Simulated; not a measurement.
Md78+, configuration [Ar] 3d5. All-electron calculation, scalar-relativistic Kohn-Sham, PBE, spin-unpolarised, spherical densities, point nucleus. Program: a radial shooting solver on a logarithmic mesh with Libxc functionals.

Unscreened Slater integrals over Kohn-Sham orbitals (hartree). Empty in this configuration: 4s.

F0(3d,3d): 7.8096
F2(3d,3d): 4.0346
F4(3d,3d): 2.6096
F0(3d,3p): 7.2991
F2(3d,3p): 3.5015
G1(3d,3p): 3.7530
G3(3d,3p): 2.5110
F0(3d,3s): 7.4603
G2(3d,3s): 3.1729
F0(3d,2p): 9.8898
F2(3d,2p): 2.9711
G1(3d,2p): 2.8030
G3(3d,2p): 1.6110
F0(3d,4s): 4.6616
G2(3d,4s): 0.48177
F0(3p,3p): 7.0175
F2(3p,3p): 3.4814
F0(3p,3s): 7.1349
G1(3p,3s): 4.6420
F0(3p,2p): 9.3322
F2(3p,2p): 2.3844
G0(3p,2p): 0.97596
G2(3p,2p): 1.0740
F0(3p,4s): 4.5754
G1(3p,4s): 0.49812
F0(3s,3s): 7.2760
F0(3s,2p): 9.4780
G1(3s,2p): 1.0170
F0(3s,4s): 4.6106
G0(3s,4s): 0.38085
F0(2p,2p): 19.328
F2(2p,2p): 9.0351
F0(2p,4s): 5.3092
G1(2p,4s): 0.30449
F0(4s,4s): 3.7605

Derived for the open shells (J is the average intra-shell exchange parameter used in DFT+U). 3d: Racah B = F2/49 - 5 F4/441 = 0.05275 hartree, C = 35 F4/441 = 0.2071 hartree, C/B = 3.93, F4/F2 = 0.647, J = (F2 + F4)/14 = 0.4746 hartree.

Run time: the calculation behind this took 0.09 s of wall time on one thread (processor not recorded).
